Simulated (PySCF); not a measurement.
**IO₄⁻: from structure and modes to constants**

Level of theory: PySCF, PBE0, basis I def2-SVPD with ECP28, O def2-SVPD (scalar-relativistic core potentials, no spin–orbit coupling, density fitting).

The singlet minimum has Td symmetry. Masses (u): I 126.90447, O 15.99492.

```xyz
5
charge -1 multiplicity 1, angstrom
I     0.0000    0.0000    0.0000
O     1.0511    1.0511   -1.0511
O     1.0511   -1.0511    1.0511
O    -1.0511    1.0511    1.0511
O    -1.0511   -1.0511   -1.0511
```

Harmonic wavenumbers (cm⁻¹): 245.7 (e, ×2), 308.9 (t2, ×3), 769.4 (a1, ×1), 815.1 (t2, ×3).

**Question.** Find the principal moments of inertia and the rotational constants. What kind of rotor is it?

**Answer.** About the centre of mass I = 141.37, 141.37, 141.37 u Å². With B = 16.8576/I this gives 0.1192, 0.1192, 0.1192 cm⁻¹. The molecule is a spherical top.

**Question.** What is the harmonic zero-point energy?

**Answer.** Half the sum of all 9 wavenumbers, 4633/2 = 2316 cm⁻¹, which is 27.7 kJ/mol (1 cm⁻¹ = 0.0119627 kJ/mol).

**Question.** Find the vibrational entropy and heat capacity at 298.15 K.

**Answer.** With u = 1.43878 ω/T, each mode gives S = R[u/(eᵘ−1) − ln(1−e⁻ᵘ)] and C = R u² eᵘ/(eᵘ−1)².
```tsv
ω (cm⁻¹)	u	S (J/(mol K))	C (J/(mol K))
245.7 (×2)	1.186	7.37	7.41
308.9 (×3)	1.491	5.73	6.93
769.4	3.713	0.98	2.94
815.1 (×3)	3.933	0.82	2.62
```
The sums over all modes are S = 35.3 and C = 46.4 J/(mol K); the softest mode gives 21 % of the entropy (each member, where degenerate).

**Question.** Give the standard entropy (298.15 K, 1 bar) by its translational, rotational, vibrational and spin parts, and Cp.

**Answer.** Sackur–Tetrode with M = 190.88 u gives 174.4; rotation with symmetry number 12 gives 89.6; vibration 35.3; spin R ln 1 = 0.0. The total is 299.3 J/(mol K), and Cp = 4 R + 46.4 = 79.7 J/(mol K).

Only a few start shapes were tried, so a lower isomer may exist. The lowest empty level of this anion is unbound, so it and the gap depend on the basis.

Timing: the PySCF run behind this (5 atoms in its input) took 37 s (wall time) on 4 threads of Intel Xeon Platinum 8259CL (Skylake/Cascade Lake). The host was shared, so the time is rough.
